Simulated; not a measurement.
```yaml
crystal:
  periodic: [false, false, false]
  atoms:
    - {symbol: Ge, position_ang: [0.134467, -1.147724, 1.752426]}
    - {symbol: Ge, position_ang: [2.355695, 0.387855, 1.210770]}
    - {symbol: Ge, position_ang: [-1.291598, 0.731050, -0.870464]}
    - {symbol: Ge, position_ang: [2.087049, -1.673379, -0.121505]}
    - {symbol: Te, position_ang: [-0.395896, -1.731932, -0.972476]}
    - {symbol: Te, position_ang: [-2.933961, 1.801427, -2.197626]}
    - {symbol: Te, position_ang: [0.044235, 1.632703, 1.198875]}
basis:
  gaussian: {orbitals: def2-TZVP, initial_orbitals: start.molden}
hamiltonian: {xc: {name: CAM-B3LYP}, dispersion: d4}
scf: {omitted_lower_state_checks: [starts]}
output: {orbitals: {seedname: orbitals}}
```

The file start.molden holds the orbitals of an earlier run on this structure, at another level or in another basis.

```sh
$ dft run in.yaml --threads 4 --pin off --events-out ev --progress --plain --max-ram 4787MiB
```

Q: Does this run fit into the memory that it is given?

A: No. It has 342 basis functions, and the program plans for 6 GiB where 5 GiB are given.

The CAM-B3LYP-D4/def2-TZVP single point behind this (7 atoms in its input) lasted 17 s of wall time on 4 threads of Intel Xeon at 2.5 GHz. The host was shared, and the program was a development build.
